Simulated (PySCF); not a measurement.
Predicted microwave data (PBE0-D3(BJ)/def2-SVP geometry optimisation, gas phase in PySCF) for one isomer of C10H10O2:

- Rotational constants: A = 3502, B = 425.1, C = 380.4 MHz
- Dipole components: |μa| = 0.33 D, |μb| = 1.76 D, |μc| = 0.13 D
- Inertial defect: -4.42 u·Å²
- κ: -0.97

Question: Which structure is it? (One computed conformer of each.)
A. `[CH2:1]=[CH:2][c:3]1[cH:4][cH:5][c:6]([O:7][C:8]([CH3:9])=[O:10])[cH:11][cH:12]1` with C1–C2–C3–C4 -179°, C5–C6–O7–C8 9°, C6–O7–C8–C9 179° (4-acetoxystyrene)
B. `[O:1]=[C:2]([OH:3])[c:4]1[cH:5][cH:6][c:7]([CH:8]2[CH2:9][CH2:10]2)[cH:11][cH:12]1` with O1–C2–O3–H 0°, O1–C2–C4–C5 -178°, C6–C7–C8–C9 -144°

Answer: A. It is C=Cc1ccc(OC(C)=O)cc1, a near-prolate asymmetric top. The candidates at the same level (rigid rotor, commonest isotopes):

```json
{"SMILES": "O=C(O)c1ccc(C2CC2)cc1", "A (MHz)": "3066", "B (MHz)": "450.2", "C (MHz)": "405.0", "μa (D)": "1.95", "μb (D)": "1.54", "μc (D)": "0.02", "Δ (u·Å²)": "-39.65", "point group": "near Cs", "rotor": "near-prolate asymmetric top"}
{"SMILES": "C=Cc1ccc(OC(C)=O)cc1", "A (MHz)": "3502", "B (MHz)": "425.1", "C (MHz)": "380.4", "μa (D)": "0.33", "μb (D)": "1.76", "μc (D)": "0.13", "Δ (u·Å²)": "-4.42", "point group": "near Cs", "rotor": "near-prolate asymmetric top"}
```

`O=C(O)c1ccc(C2CC2)cc1` has A 12 % too low. No structure here is proved a minimum.

Cost: of two timed runs behind this (PBE0-D3(BJ)/def2-SVP geometry optimisation; inputs of 22 atoms), the shorter took 11 min of wall time and the longer 12 min, on one thread (processor not recorded).
